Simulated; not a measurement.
Lr+, 102 electrons, occupied as [Rn] 5f14 7s2 (the NIST ground configuration). All-electron calculation, Dirac Kohn-Sham, HCTH/407, spin-unpolarised, spherical densities, finite nucleus; Fermi nuclear charge, rms radius 5.95 fm (estimated from 0.836 A^(1/3) + 0.57 fm). Program: a radial shooting solver on a logarithmic mesh with Libxc functionals.

Normalised radial functions P(r) = r R(r) (large component), r in bohr:

r           5f7/2
0.001078   0.0000
0.001266   0.0000
0.001473   0.0000
0.001729   0.0000
0.002029   0.0000
0.002381   0.0000
0.002772   0.0000
0.003253   0.0000
0.003817   0.0000
0.004479   0.0000
0.005215   0.0000
0.00612    0.0000
0.007181   0.0001
0.008427   0.0001
0.009811   0.0002
0.01151    0.0004
0.01351    0.0007
0.01586    0.0013
0.01861    0.0023
0.02166    0.0039
0.02542    0.0067
0.02983    0.0114
0.035      0.0190
0.04075    0.0303
0.04782    0.0485
0.05612    0.0757
0.06586    0.1150
0.07667    0.1658
0.08997    0.2349
0.1056     0.3187
0.1239     0.4112
0.1442     0.4957
0.1693     0.5626
0.1986     0.5830
0.2331     0.5325
0.2714     0.4035
0.3185     0.1810
0.3737    -0.1117
0.4386    -0.4343
0.5146    -0.7336
0.5991    -0.9488
0.7031    -1.0701
0.8251    -1.0782
0.9682    -0.9934
1.127     -0.8578
1.323     -0.6897
1.552     -0.5225
1.822     -0.3734
2.121     -0.2570
2.489     -0.1636
2.92      -0.0977
3.427     -0.0540
3.99      -0.0282
4.682     -0.0129
5.494     -0.0053
6.448     -0.0018
7.506     -0.0005
8.809     -0.0001
10.34     0.0000

5f7/2: eigenvalue -19.206 eV, 1 radial node at r = 0.353 bohr, <r> = 1.00 bohr, 90 % of the charge inside 1.59 bohr.

Timing: the run behind this took 0.27 s of wall time on one thread (processor not recorded).
